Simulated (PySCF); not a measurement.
A PySCF script (with the pyscf-properties extension) for the NMR shieldings of SMILES C#CC(=C)[B@-](P)([PH3+])Cl, C₄H₈BClP₂, on a GFN2-xTB geometry:

```python
import basis_set_exchange as bse
import numpy as np
from pyscf import gto, dft
from pyscf.prop import nmr

atoms = """
C     2.287603    1.538945    0.545258
C     1.712350    0.563853    0.134309
C     0.928653   -0.533858   -0.305933
C     1.508798   -1.582504   -0.892286
B    -0.638907   -0.386936   -0.025331
P    -1.821271   -0.567472   -1.598238
P    -0.995036    1.298654    0.881614
Cl   -1.218533   -1.335913    1.496735
H     2.855558    2.356795    0.877630
H     2.574745   -1.640356   -1.043820
H     0.923458   -2.421110   -1.230289
H    -2.989462   -0.755604   -0.872090
H    -1.636018   -1.927450   -1.757611
H    -2.316115    1.409752    1.261028
H    -0.388213    1.399670    2.109017
H    -0.795210    2.592479    0.408596
"""
names = dict.fromkeys(["C", "B", "P", "Cl", "H"], "pcSseg-1")
basis = {el: gto.basis.parse(bse.get_basis(n, elements=[el], fmt="nwchem")) for el, n in names.items()}
mol = gto.M(atom=atoms, basis=basis, charge=0, verbose=0)
mf = dft.RKS(mol, xc="PBE0")
mf.grids.level = 2
mf.grids.alignment = dft.numint.BLKSIZE   # the property module wants whole blocks of grid points
mf.conv_tol = 1e-9
mf.kernel()

calc = nmr.RKS(mf)   # GIAO
C = mf.mo_coeff
Co = C[:, mf.mo_occ > 0]
resp = mf.gen_response(singlet=True, hermi=2)
def vind(x):   # induced exchange potential for any number of trial vectors
    d = np.einsum("pi,xij,qj->xpq", C, 2 * x.reshape(-1, C.shape[1], Co.shape[1]), Co, optimize=True)
    return np.einsum("xpq,pi,qj->xij", resp(d - d.transpose(0, 2, 1)), C, Co, optimize=True).ravel()
mo1, _ = nmr.rhf.solve_mo1(calc, with_cphf=vind)
sigma = calc.kernel(mo1)
for i, s in enumerate(sigma):   # ppm
    print("%2d %-2s %9.2f" % (i, mol.atom_pure_symbol(i), np.trace(s) / 3))
```

Q: Give the expected output.

A: 
```
 0 C      97.40
 1 C      90.82
 2 C      50.88
 3 C      41.42
 4 B     114.24
 5 P     535.29
 6 P     473.97
 7 Cl    812.09
 8 H      28.68
 9 H      25.11
10 H      25.56
11 H      30.22
12 H      29.71
13 H      27.88
14 H      27.50
15 H      27.23
```

These numbers come from an equivalent density-fitted implementation of the same equations, which agrees with the script to about 0.01 ppm for H and up to a few tenths of a ppm for heavy atoms, so last digits may differ.

Size and cost of the density-fitted run: 197 basis functions, 83 s wall time on 1 thread of an Arm Neoverse N1, shared host; peak memory 0.88 GiB.
